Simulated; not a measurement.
Reactions of CH3BrSSi (`S=C[SiH2]Br`).

Isolated molecules relaxed with PBE0-D4/def2-TZVP; ΔE leaves out vibrations. CBS: MP2 limit from def2 TZ/QZ plus the TZ coupled-cluster correction, frozen cores. This one scheme is used for every species. For Br, Ge, Mg outer-core shells are correlated without core-valence functions, which leaves a few kJ/mol of doubt a bond. Scalar relativity is left out up to krypton. Each species was taken in one conformer, which may not be the lowest.

(1) Order these by ΔE at CCSD(T)/CBS, lowest first. (An estimate is asked.)
A. `S=C[SiH2]Br` + `OCF` → `FCO[SiH2]Br` + `C=S`
B. `S=C[SiH2]Br` + `C#[C][GeH2][Cl]` → `[Cl][GeH2][SiH2]Br` + `C#CC=S`
C. `S=C[SiH2]Br` + `[F][Mg][Br]` → `F[SiH2]C=S` + `[Br][Mg][Br]`
D. `S=C[SiH2]Br` + `C[SiH](O)Cl` → `C[SiH](Cl)OC=S` + `[SiH3]Br`
E. `S=C[SiH2]Br` + `FCN[SiH3]` → `FC(C=S)N[SiH3]` + `[SiH3]Br`
F. `S=C[SiH2]Br` + `[SiH3][SiH2]CCl` → `Cl[SiH2]Br` + `[SiH3][SiH2]CC=S`

Largest T1 diagnostic: 0.016, for `C=S`.

## Answers

(1) F (-157.6 kJ/mol), A (-92.4 kJ/mol), C (-67.1 kJ/mol), B (+11.0 kJ/mol), E (+24.9 kJ/mol), D (+35.7 kJ/mol).

Wall-clock times of runs on species here: PBE0-D4/def2-TZVP vibrational analysis (13 runs), 9.5 s to 3 min each. They ran on 2 to 4 threads of Arm Neoverse V1 or Arm Neoverse V2 (where recorded). Some shared hosts; development build.
